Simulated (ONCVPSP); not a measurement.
## Te: what ONCVPSP 4.0.1 does with a changed input

Command:

```bash
oncvpspr.x < Te.dat > Te.out
```

Input:

```
# ATOM AND REFERENCE CONFIGURATION
# atsym  z   nc   nv     iexc    psfile
  Te 52.00    9    2  -001012      upf
#
#   n    l    f
    1    0    2.00
    2    0    2.00
    2    1    6.00
    3    0    2.00
    3    1    6.00
    3    2   10.00
    4    0    2.00
    4    1    6.00
    4    2   10.00
    5    0    2.00
    5    1    4.00
#
# PSEUDOPOTENTIAL AND OPTIMIZATION
# lmax
    2
#
#   l,   rc,      ep,       ncon, nbas, qcut
    0    1.80    0.00    4    9    3.60
    1    1.80    0.00    3    6    5.40
    2    1.95    0.26    4    8    5.60
#
# LOCAL POTENTIAL
# lloc, lpopt,  rc(5),   dvloc0
    4    0    1.40    4.00
#
# VANDERBILT-KLEINMAN-BYLANDER PROJECTORs
# l, nproj, debl
    0    3    3.80
    1    2    3.00
    2    1    3.90
#
# MODEL CORE CHARGE
# icmod, fcfact, rcfact
    1    0.60    0.00
#
# LOG DERIVATIVE ANALYSIS
# epsh1, epsh2, depsh
   -2.00    5.00    0.02
#
# OUTPUT GRID
# rlmax, drl
    6.00    0.01
#
# TEST CONFIGURATIONS
# ncnf
    4
# nvcnf
#   n    l    f
    2
    5    0    2.00
    5    1    3.00
#
    2
    5    0    2.00
    5    1    2.00
#
    2
    5    0    2.00
    5    1    1.00
#
    2
    5    0    2.00
    5    1    0.00
#
```

This is an input that runs to its end, with one change: lpopt set to 0. The unchanged file is no sound one. Note: no bound ghost flagged; GHOST(+) flagged for p3/2 at 128.5 eV, s at 203.5 eV.

Problem. How does the run end?

Solution. The program refuses the input: "test_data: must have 1 <= lpopt <= 5".

```
ONCVPSP  (Optimized Norm-Conservinng Vanderbilt PSeudopotential)
relativistic version 4.0.1

test_data: must have 1 <= lpopt <= 5
ERROR: test_data found   1 ERROR; stopping
```
